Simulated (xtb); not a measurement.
C₄H₁₂Al₂Br₂, singlet, from a rough starting geometry (GFN-xTB shapes and energies of metal compounds can be far from the true ones); xtb 6.7.1 with GFN2-xTB.

The xtb input:
```
$ xtb mol.xyz --gfn 2 --opt vtight --json

# file mol.xyz
20

Al     1.78011611     0.02949114    -0.02438791
Al    -1.71785146     0.06055650    -0.05337248
Br    -0.03245220     1.79852938    -0.00192566
C      2.43078844    -0.03186843     1.85660973
H      2.30758431    -0.94938591     2.37985495
H      1.88716157     0.71545561     2.55692254
H      3.46352574     0.23957615     1.97612249
C      2.41545196     0.00725491    -1.85790037
H      2.75732853    -1.03310988    -2.16469459
H      3.14648147     0.66989202    -1.99554363
H      1.60259124     0.21752611    -2.60939483
Br     0.00619510    -1.80802406    -0.00532148
C     -2.35055285     0.01366250     1.88845859
H     -2.93688384    -0.89142244     2.17255133
H     -2.99248504     0.83022605     2.06893796
H     -1.52525699    -0.00204821     2.55922474
C     -2.43302311     0.02888642    -1.85027115
H     -2.61264203    -1.06712876    -2.23482302
H     -1.83569311     0.50103679    -2.58849460
H     -3.45171657     0.44791528    -1.95607620
```

Q: What does xtb print? Leave out banner, timings and long lists.

A: 
```
   ID    Z sym.   atoms
    1   13 Al     1, 2
    2   35 Br     3, 12
    3    6 C      4, 8, 13, 17
    4    1 H      5-7, 9-11, 14-16, 18-20

           -------------------------------------------------
          |                Calculation Setup                |
           -------------------------------------------------

           -------------------------------------------------
          |                 G F N 2 - x T B                 |
           -------------------------------------------------

          ...................................................
          :                      SETUP                      :
          :.................................................:
          :  # basis functions                  68          :
          :  # atomic orbitals                  64          :
          :  # shells                           32          :
          :  # electrons                        48          :
          :  max. iterations                   250          :
          :  Hamiltonian                  GFN2-xTB          :
          :  restarted?                      false          :
          :  GBSA solvation                  false          :
          :  PC potential                    false          :
          :  electronic temp.          300.0000000     K    :
          :  accuracy                    1.0000000          :
          :  -> integral cutoff          0.2500000E+02      :
          :  -> integral neglect         0.1000000E-07      :
          :  -> SCF convergence          0.1000000E-05 Eh   :
          :  -> wf. convergence          0.1000000E-03 e    :
          :  Broyden damping             0.4000000          :
          :  net charge                          0          :
          :  unpaired electrons                  0          :
          ...................................................

 iter      E             dE          RMSdq      gap      omega  full diag
   1    -25.2442759 -0.252443E+02  0.158E+01    5.53       0.0  T
   2    -25.3268555 -0.825796E-01  0.104E+01    5.27       1.0  T
   3    -25.3238594  0.299612E-02  0.324E+00    5.18       1.0  T
   4    -25.3440067 -0.201473E-01  0.130E+00    5.32       1.0  T
   5    -25.3486586 -0.465187E-02  0.902E-01    5.52       1.0  T
   6    -25.3498061 -0.114752E-02  0.631E-01    5.49       1.0  T
   7    -25.3499515 -0.145375E-03  0.309E-01    5.52       1.0  T
   8    -25.3499715 -0.200052E-04  0.158E-01    5.54       1.0  T
   9    -25.3499857 -0.141586E-04  0.894E-02    5.51       1.0  T
  10    -25.3500236 -0.378967E-04  0.494E-02    5.52       1.0  T
  11    -25.3500258 -0.227124E-05  0.646E-02    5.53       1.0  T
  12    -25.3500456 -0.197884E-04  0.105E-02    5.52       2.1  T
  13    -25.3500448  0.770304E-06  0.115E-02    5.52       1.9  T
  14    -25.3500461 -0.122551E-05  0.467E-03    5.52       4.8  T
  15    -25.3500461 -0.513732E-07  0.465E-03    5.52       4.8  T
  16    -25.3500462 -0.120678E-06  0.216E-03    5.52      10.3  T
  17    -25.3500463 -0.181801E-07  0.824E-04    5.52      27.1  T
  18    -25.3500463 -0.215716E-08  0.229E-04    5.52      97.7  T

   *** convergence criteria satisfied after 18 iterations ***

         :::::::::::::::::::::::::::::::::::::::::::::::::::::
         ::                     SUMMARY                     ::
         :::::::::::::::::::::::::::::::::::::::::::::::::::::
         :: total energy             -25.086858454107 Eh    ::
         :: gradient norm              0.163827769597 Eh/a0 ::
         :: HOMO-LUMO gap              5.524123329126 eV    ::
         ::.................................................::
         :: SCC energy               -25.349908281397 Eh    ::
         :: -> isotropic ES            0.073357473619 Eh    ::
         :: -> anisotropic ES         -0.002574566996 Eh    ::
         :: -> anisotropic XC         -0.016912293217 Eh    ::
         :: -> dispersion             -0.016293985462 Eh    ::
         :: repulsion energy           0.263049827289 Eh    ::
         :: add. restraining           0.000000000000 Eh    ::
         :: total charge               0.000000000000 e     ::
         :::::::::::::::::::::::::::::::::::::::::::::::::::::

      -----------------------------------------------------------
     |                   =====================                   |
     |                        A N C O P T                        |
     |                   =====================                   |
     |               Approximate Normal Coordinate               |
     |                Rational Function Optimizer                |
      -----------------------------------------------------------
      -----------------------------------------------------------
     |                   =====================                   |
     |                        A N C O P T                        |
     |                   =====================                   |
     |               Approximate Normal Coordinate               |
     |                Rational Function Optimizer                |
      -----------------------------------------------------------

          ...................................................
          :                      SETUP                      :
          :.................................................:
          :   optimization level         verytight          :
          :   max. optcycles                   400          :
          :   ANC micro-cycles                  20          :
          :   degrees of freedom                54          :
          :.................................................:
          :   RF solver                   davidson          :
          :   write xtbopt.log                true          :
          :   linear?                        false          :
          :   energy convergence         0.1000000E-06 Eh   :
          :   grad. convergence          0.2000000E-03 Eh/α :
[...]
 * total energy  :   -25.1088095 Eh     change       -0.8821515E-05 Eh
 * total energy  :   -25.1088127 Eh     change       -0.3269846E-05 Eh
 * total energy  :   -25.1088165 Eh     change       -0.3722733E-05 Eh
 * total energy  :   -25.1088188 Eh     change       -0.2289607E-05 Eh
 * total energy  :   -25.1088218 Eh     change       -0.3023144E-05 Eh
 * total energy  :   -25.1088232 Eh     change       -0.1429164E-05 Eh
 * total energy  :   -25.1088252 Eh     change       -0.1944248E-05 Eh
 * total energy  :   -25.1088262 Eh     change       -0.1032377E-05 Eh
 * total energy  :   -25.1088262 Eh     change       -0.1105379E-07 Eh
 * total energy  :   -25.1088261 Eh     change        0.1233906E-06 Eh
 * total energy  :   -25.1088268 Eh     change       -0.7788741E-06 Eh
 * total energy  :   -25.1088269 Eh     change       -0.7606539E-07 Eh
   *** GEOMETRY OPTIMIZATION CONVERGED AFTER 46 ITERATIONS ***
         :: total energy             -25.108826925795 Eh    ::
[...]
        13        2.0000           -0.4603042             -12.5255
        14        2.0000           -0.4600850             -12.5196
        15        2.0000           -0.4595686             -12.5055
        16        2.0000           -0.4594575             -12.5025
        17        2.0000           -0.4359329             -11.8623
        18        2.0000           -0.4279653             -11.6455
        19        2.0000           -0.4255110             -11.5787
        20        2.0000           -0.4235404             -11.5251
        21        2.0000           -0.4087123             -11.1216
        22        2.0000           -0.4052704             -11.0280
        23        2.0000           -0.3836298             -10.4391
        24        2.0000           -0.3818036             -10.3894 (HOMO)
        25                         -0.1680758              -4.5736 (LUMO)
        26                         -0.1589910              -4.3264
        27                         -0.1404522              -3.8219
        28                         -0.1285958              -3.4993
        29                         -0.1166532              -3.1743
        30                         -0.1064941              -2.8979
        31                         -0.0969609              -2.6384
        32                         -0.0513595              -1.3976
        33                         -0.0367742              -1.0007
        34                         -0.0274367              -0.7466
        35                         -0.0155230              -0.4224
       ...                                ...                  ...
        64                          1.3570291              36.9266
      -------------------------------------------------------------
                  HL-Gap            0.2137278 Eh            5.8158 eV
             Fermi-level           -0.2749397 Eh           -7.4815 eV

     #   Z          covCN         q      C6AA      α(0)
     1  13 Al       3.266     0.323    94.385    19.797
     2  13 Al       3.266     0.323    94.384    19.797
     3  35 Br       1.568    -0.228   191.444    22.309
     4   6 C        3.608    -0.222    25.546     7.301
     5   1 H        0.924     0.050     2.317     2.380
     6   1 H        0.923     0.074     2.043     2.235
     7   1 H        0.924     0.050     2.323     2.384
     8   6 C        3.608    -0.222    25.547     7.301
     9   1 H        0.924     0.050     2.315     2.379
    10   1 H        0.924     0.050     2.322     2.383
    11   1 H        0.923     0.074     2.042     2.235
    12  35 Br       1.568    -0.228   191.444    22.309
    13   6 C        3.608    -0.222    25.546     7.301
    14   1 H        0.924     0.050     2.316     2.380
    15   1 H        0.924     0.050     2.320     2.382
    16   1 H        0.923     0.074     2.041     2.234
    17   6 C        3.608    -0.222    25.547     7.301
    18   1 H        0.924     0.050     2.324     2.384
    19   1 H        0.923     0.074     2.040     2.234
    20   1 H        0.924     0.051     2.309     2.376

 Mol. C6AA /au·bohr⁶  :       7130.811312
 Mol. C8AA /au·bohr⁸  :     330687.328097
 Mol. α(0) /au        :        141.403610

Wiberg/Mayer (AO) data.
largest (>0.10) Wiberg bond orders for each atom

 ---------------------------------------------------------------------------
     #   Z sym  total        # sym  WBO       # sym  WBO       # sym  WBO
 ---------------------------------------------------------------------------
     1  13 Al   3.769 --     8 C    1.037     4 C    1.037     3 Br   0.571
                            12 Br   0.571     2 Al   0.108
     2  13 Al   3.768 --    17 C    1.038    13 C    1.037    12 Br   0.570
                             3 Br   0.570     1 Al   0.108
     3  35 Br   1.298 --     1 Al   0.571     2 Al   0.570
     4   6 C    3.915 --     1 Al   1.037     7 H    0.924     5 H    0.924
                             6 H    0.908
     5   1 H    0.997 --     4 C    0.924
     6   1 H    0.994 --     4 C    0.908
     7   1 H    0.997 --     4 C    0.924
     8   6 C    3.915 --     1 Al   1.037    10 H    0.924     9 H    0.923
                            11 H    0.908
     9   1 H    0.997 --     8 C    0.923
    10   1 H    0.997 --     8 C    0.924
    11   1 H    0.994 --     8 C    0.908
    12  35 Br   1.298 --     1 Al   0.571     2 Al   0.570
    13   6 C    3.915 --     2 Al   1.037    15 H    0.924    14 H    0.923
                            16 H    0.907
    14   1 H    0.997 --    13 C    0.923
    15   1 H    0.997 --    13 C    0.924
    16   1 H    0.994 --    13 C    0.907
    17   6 C    3.915 --     2 Al   1.038    18 H    0.924    20 H    0.923
                            19 H    0.908
    18   1 H    0.997 --    17 C    0.924
    19   1 H    0.994 --    17 C    0.908
    20   1 H    0.997 --    17 C    0.923
 ---------------------------------------------------------------------------

Topologies differ in total number of bonds
Writing topology from bond orders to xtbtopo.mol

molecular dipole:
                 x           y           z       tot (Debye)
 q only:       -0.004       0.000       0.003
   full:       -0.002       0.000       0.012       0.031
molecular quadrupole (traceless):
                xx          xy          yy          xz          yz          zz
 q only:        5.345      -0.248      -7.619      -0.022      -0.004       2.274
  q+dip:        8.027      -0.553     -22.226       0.044      -0.018      14.199
   full:       13.598      -0.553     -17.094      -0.073      -0.004       3.496

optimized geometry written to: xtbopt.xyz

           -------------------------------------------------
          | TOTAL ENERGY              -25.108826925795 Eh   |
          | GRADIENT NORM               0.000143598253 Eh/α |
          | HOMO-LUMO GAP               5.815829390149 eV   |
           -------------------------------------------------

normal termination of xtb
```
